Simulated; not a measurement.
Results of a calculation; reference values are marked as such.
Species: the uranium ion U3+. Configuration: [Rn] 5f3. Code: a radial shooting solver on a logarithmic mesh with Libxc functionals. Model: scalar-relativistic Kohn-Sham, BLYP, spin-unpolarised, spherical densities, finite nucleus; Fermi nuclear charge, rms radius 5.8571 fm.

Unscreened Slater integrals over Kohn-Sham orbitals (hartree).

\begin{tabular}{lr}
integral & value \\ \hline
F0(5f,5f) & 0.64423 \\
F2(5f,5f) & 0.31689 \\
F4(5f,5f) & 0.20495 \\
F6(5f,5f) & 0.14966 \\
F0(5f,6p) & 0.55063 \\
F2(5f,6p) & 0.25668 \\
G2(5f,6p) & 0.18613 \\
G4(5f,6p) & 0.13509 \\
F0(5f,6s) & 0.62298 \\
G3(5f,6s) & 0.20983 \\
F0(5f,5d) & 0.77273 \\
F2(5f,5d) & 0.35325 \\
F4(5f,5d) & 0.22348 \\
G1(5f,5d) & 0.40860 \\
G3(5f,5d) & 0.25117 \\
G5(5f,5d) & 0.17871 \\
F0(6p,6p) & 0.50361 \\
F2(6p,6p) & 0.27633 \\
F0(6p,6s) & 0.54798 \\
G1(6p,6s) & 0.34335 \\
F0(6p,5d) & 0.61327 \\
F2(6p,5d) & 0.20565 \\
G1(6p,5d) & 0.061656 \\
G3(6p,5d) & 0.058666 \\
F0(6s,6s) & 0.61318 \\
F0(6s,5d) & 0.72118 \\
G2(6s,5d) & 0.12646 \\
F0(5d,5d) & 1.0175 \\
F2(5d,5d) & 0.53941 \\
F4(5d,5d) & 0.36723 \\
\end{tabular}

Derived for the open shells (J is the average intra-shell exchange parameter used in DFT+U). 5f: F4/F2 = 0.647, F6/F2 = 0.472, J = (286 F2 + 195 F4 + 250 F6)/6435 = 0.02611 hartree.

Run time: the calculation behind this needed 0.17 s (wall time) on one thread (processor not recorded).
